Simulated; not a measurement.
Ideal-gas functions of CH$_{3}$BrOSi, SMILES `O=C[SiH2]Br` at 600 K and 1 bar, from a frequency run at PBE0-D4/def2-TZVP.

Molar mass 139.02 g/mol, point group Cs (symmetry number 1), electronic degeneracy 1, moments of inertia 35.661, 372.382, 402.024 u Å². Harmonic wavenumbers (cm⁻¹, unscaled): 40, 108, 284, 447, 453, 647, 701, 815, 904, 927, 1373, 1783, 2247, 2263, 2864.

Use S(trans) = R[1.5 ln M + 2.5 ln T − 1.1517]; rotational temperatures θ = 24.2544 K / I; S(rot) = R[ln(√π/σ · √(T³/θAθBθC)) + 1.5]; for each mode x = 1.438777 ν̃/T, S = R[x/(eˣ − 1) − ln(1 − e⁻ˣ)] and H = RT x/(eˣ − 1); 1 cm⁻¹ = 0.0119627 kJ/mol; R = 8.31446 J/(mol·K).

**Question.** By hand: the entropy, in J/(mol·K).

**Answer.** Translation 184.9. Rotation: θ = 0.6801, 0.0651, 0.0603 K, giving 121.6. Vibration, mode by mode: 27.81, 19.57, 11.67, 8.12, 8.02, 5.45, 4.91, 3.95, 3.34, 3.20, 1.37, 0.62, 0.24, 0.24, 0.07, in all 98.6. Electronic 0.0. Sum 405.1 J/(mol·K).

**Question.** By hand: H − E and G − E in kJ/mol, counted from the electronic energy.

**Answer.** Zero-point energy ½ × 15856 × 0.0119627 = 94.8; thermal vibration 27.7; translation, rotation and pV give 4 RT = 20.0. H − E = 142.5 kJ/mol, and G − E = 142.5 − 600 × 405.1/1000 = -100.6 kJ/mol.

Vibration gives 24 % of the entropy, 47.4 J/(mol·K) of it from the modes under 150 cm⁻¹: soft modes count most, and the harmonic formula is weakest for them. The sum counts one conformer and one mirror image; others add a mixing term.

Wall times of runs on this molecule (7 atoms): PBE0-D4/def2-TZVP relaxation, 24 s; PBE0-D4/def2-TZVP vibrational analysis, 1.7 min. They ran on 2 threads of Arm Neoverse V2. The hosts were shared, and the program was a development build.
